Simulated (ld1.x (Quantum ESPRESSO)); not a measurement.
## Cutoff test, Sc (Z = 21), TM

scandium (Sc), norm-conserving Troullier–Martins (Kleinman–Bylander form), made with ld1.x (Quantum ESPRESSO) 7.5 (PBEsol, scalar-relativistic). Core [Ne], reference 3s2 3p6 3d1 4s2 4p0. Waves: 3s (bound): rc 1.45 bohr; 3p (bound): rc 1.60 bohr; 3d (bound): rc 1.85 bohr. Local part: all-electron potential smoothed inside 1.30 bohr (lloc = -2). Core correction: a·sin(br)/r model core inside 1.25 bohr.

Occupied shells without a wave of their own: 4s. They enter only through the test configuration that unscreens the potential, and ld1.x also counts them in the model core charge.

The pseudo-atom Hamiltonian at the reference potential is diagonalised in spherical Bessel functions j_l(qr) that vanish at 20 bohr, with q² up to the cutoff. All-electron valence levels (Ry): 3s -4.0333, 4s -0.3078, 3p -2.4658, 4p -0.1066, 3d -0.2386.

Question: How do the lowest levels (Ry) of each channel move with the cutoff, and are there ghosts?

Answer:

```tsv
cutoff (Ry)	s #1	s #2	s #3	p #1	p #2	d #1	f #1	f #2	Σ f·Δε (mRy)
8	-3.9046	-0.2961	0.0052	-1.6166	-0.0606	0.0253	0.1019	0.2185	5642.6
18	-3.9513	-0.3024	0.0043	-2.3504	-0.0993	-0.0045	0.1019	0.2185	1104.2
30	-4.0164	-0.3076	0.0037	-2.4610	-0.1065	-0.1023	0.1019	0.2185	202.3
50	-4.0292	-0.3088	0.0035	-2.4655	-0.1069	-0.2326	0.1019	0.2185	16.8
70	-4.0323	-0.3091	0.0035	-2.4657	-0.1069	-0.2385	0.1019	0.2185	2.7
110	-4.0332	-0.3092	0.0034	-2.4658	-0.1069	-0.2386	0.1019	0.2185	0.3
400	-4.0333	-0.3092	0.0034	-2.4658	-0.1069	-0.2386	0.1019	0.2185	0.0
```

Result: no extra level below or beside the all-electron valence levels (s, p, d, f tested); 10 mRy is reached at 60 Ry and 1 mRy at 90 Ry.

ld1.x takes every shell without a wave as core, so the model core holds the 4s electrons as well and exchange and correlation see them twice. This cancels in the reference configuration, but the file is broken for other ones, and its errors say nothing about a proper core correction. Its largest configuration-test error is -1177 meV.

The calculation behind this needed 2.9 s on one thread (processor not recorded).
